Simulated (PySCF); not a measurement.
# Substituent effects on chemical shifts

Parent skeleton `[O:1]=[CH:2][CH:3]1[CH2:4][CH2:5][SiH2:6][CH2:7]1`; one hydrogen on atom 5 is replaced by X. Hydrogens on one atom are averaged.

PySCF calculation with PBE0/pcSseg-1 with gauge-including orbitals and geometry: GFN2-xTB; gas phase, non-relativistic Hamiltonian, a single conformation.

Shifts are taken against calculated references (same method and geometry level): ¹⁷O against H2O; TMS for ¹³C, ²⁹Si, ¹H.

(1) Give δ (ppm) for X = COOH, isopropenyl, SCH3, Cl, CN, SOCH3, COCH3, NHSiH3, vinyl.

(2) Which position responds most, and to which substituents?

Answers

(1) 
```tsv
X	SMILES	O1	C2	C3	C4	C5	Si6	C7	H(C2)	H(C3)
COOH	O=C[C@@H]1C[SiH2][C@@H](C(=O)O)C1	676.7	207.7	56.6	34.5	30.3	-14.6	8.1	10.30	3.64
isopropenyl	C=C(C)[C@@H]1C[C@@H](C=O)C[SiH2]1	679.8	215.0	55.1	32.0	33.4	-22.6	13.3	10.28	3.35
SCH3	CS[C@@H]1C[C@@H](C=O)C[SiH2]1	684.4	207.0	53.5	38.9	36.8	-17.5	11.1	9.57	2.54
Cl	O=C[C@@H]1C[SiH2][C@H](Cl)C1	678.7	209.2	56.6	45.1	46.6	-17.5	11.0	10.18	2.87
CN	N#C[C@@H]1C[C@H](C=O)C[SiH2]1	690.2	216.2	55.0	35.6	7.3	-24.4	16.0	10.34	3.25
SOCH3	C[S@@](=O)[C@H]1C[C@H](C=O)C[SiH2]1	688.7	207.2	52.1	37.6	62.5	-39.8	10.3	9.58	2.89
COCH3	CC(=O)[C@@H]1C[C@H](C=O)C[SiH2]1	636.8	218.6	53.8	32.8	40.1	-30.6	17.0	10.11	3.12
NHSiH3	O=C[C@@H]1C[SiH2][C@H](N[SiH3])C1	673.0	220.5	57.1	47.2	43.0	-22.7	14.1	10.51	3.19
vinyl	C=C[C@@H]1C[C@H](C=O)C[SiH2]1	690.1	213.1	58.0	36.5	31.2	-20.2	12.9	10.23	3.09
```

(2) C5: from 7.3 ppm with CN to 62.5 ppm with SOCH3.

Unscaled 17O shifts of doubly bonded oxygen tend to come out too high, by tens of ppm or more. Experimental scales use liquid or dissolved standards, which lie at an offset from isolated H2O (liquid H2O: subtract about 36 ppm).

Time and hardware: 9 timed runs behind this (PBE0/pcSseg-1 NMR shielding; inputs of 17 to 24 atoms) took 54 s to 2 min of wall time each (median 88 s), on one thread of Arm Neoverse N1. The hosts were shared with other jobs, which can slow a run.
